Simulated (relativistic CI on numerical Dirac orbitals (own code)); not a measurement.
Md2+: 5d photoemission

Computed with this model: Dirac-Coulomb-Breit CI, KLI orbitals optimised for each configuration, model QED (radiative potential, 1s self-energy scaled to tabulated hydrogen-like ionisation energies), valence Slater integrals scaled by 0.7, multiplet model of photoemission in the sudden approximation; configurations [Rn] 5f13 → [Xe] 4f14 5d9 5f13 6s2 6p6; 300 K; Lorentzian 0.8 eV and Gaussian 0.6 eV FWHM. Energies are those of the free ion, without screening or charge transfer. The energies are binding energies and can lie tens of eV above those of solids. S is read from ⟨S²⟩ = S(S + 1).

free ion: ground-state S = 0.50, centroid 171.05 eV. Peaks (eV, height): 161.7 (100), 164.4 (37), 165.8 (56), 168.1 (78), 180.1 (75), 183.0 (68).

Strongest unbroadened transitions for free ion:

| Energy (eV) | Relative strength |
| --- | --- |
| 161.54 | 100.0 |
| 162.35 | 66.8 |
| 164.33 | 32.4 |
| 165.71 | 36.4 |
| 165.90 | 20.6 |
| 166.06 | 4.2 |
| 167.66 | 6.1 |
| 167.69 | 34.3 |
| 168.09 | 13.8 |
| 168.30 | 56.2 |
| 169.19 | 9.0 |
| 178.78 | 3.9 |
| 179.87 | 63.5 |
| 180.59 | 51.2 |
| 180.89 | 3.4 |
| 181.57 | 35.0 |
| 183.01 | 76.6 |
| 184.23 | 1.5 |
